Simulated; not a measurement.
Values are calculated unless marked as measured or tabulated.
Sg, 106 electrons, occupied as [Hg] 5f14 6p5.5 6d4 7s2 7p0.5 (fractional occupations, a model configuration).

Code: a radial shooting solver on a logarithmic mesh with Libxc functionals. Model: Dirac Kohn-Sham, OLYP, spin-unpolarised, spherical densities, point nucleus; open shells fill j = l - 1/2 first.

Energy parts (eV):
part                       energy
total                 -1111309.25
kinetic                1520149.80
electron-nucleus      -3017312.82
Hartree                 403342.34
exchange-correlation    -17488.57

Orbitals (lengths in bohr, moments of r in powers of bohr):
orbital,occ.,eigenvalue (eV),<r^2>,small-component weight
1s1/2,2,-165926.2,0.0001688,1.81e-01
2s1/2,2,-32846.46,0.002427,4.39e-02
2p1/2,2,-31772.07,0.001611,4.40e-02
2p3/2,4,-23778.13,0.002764,3.45e-02
3s1/2,2,-8654.782,0.01591,1.53e-02
3p1/2,2,-8175.437,0.01408,1.53e-02
3p3/2,4,-6265.626,0.02008,1.25e-02
3d3/2,4,-5568.706,0.01478,1.24e-02
3d5/2,6,-5221.625,0.01633,1.17e-02
4s1/2,2,-2388.438,0.07197,5.87e-03
4p1/2,2,-2165.740,0.07062,5.75e-03
4p3/2,4,-1633.477,0.09541,4.66e-03
4d3/2,4,-1300.285,0.09156,4.44e-03
4d5/2,6,-1209.857,0.09881,4.21e-03
4f5/2,6,-770.7799,0.08663,3.86e-03
4f7/2,8,-744.8028,0.08988,3.76e-03
5s1/2,2,-580.4113,0.2855,2.14e-03
5p1/2,2,-485.7728,0.3010,2.02e-03
5p3/2,4,-340.3761,0.4064,1.58e-03
5d3/2,4,-206.4880,0.4743,1.35e-03
5d5/2,6,-185.4365,0.5147,1.26e-03
5f5/2,6,-32.9517,0.8557,8.05e-04
5f7/2,8,-29.2230,0.9063,7.68e-04
6s1/2,2,-92.0798,1.298,5.62e-04
6p1/2,2,-61.5961,1.557,4.68e-04
6p3/2,3.5,-36.1076,2.327,3.14e-04
6d3/2,4,-5.1312,5.592,1.37e-04
6d5/2,0,-3.6440,6.882,1.14e-04
7s1/2,2,-7.1138,9.822,7.11e-05
7p1/2,0.5,-2.3183,20.18,3.49e-05
7p3/2,0,-1.0655,43.51,1.45e-05

The highest occupied level is 7p1/2 at -2.318 eV. The configuration is held as typed, so some empty levels lie below it. The density falls to 0.001 e/bohr^3 at r = 4.83 bohr. Summed over all electrons, <r^2> = 89.31 bohr^2, which gives a Langevin (diamagnetic) susceptibility term of -70.7 x 10^-6 cm^3/mol.

Run time: the calculation behind this took 0.31 s (wall time) on one thread (processor not recorded).
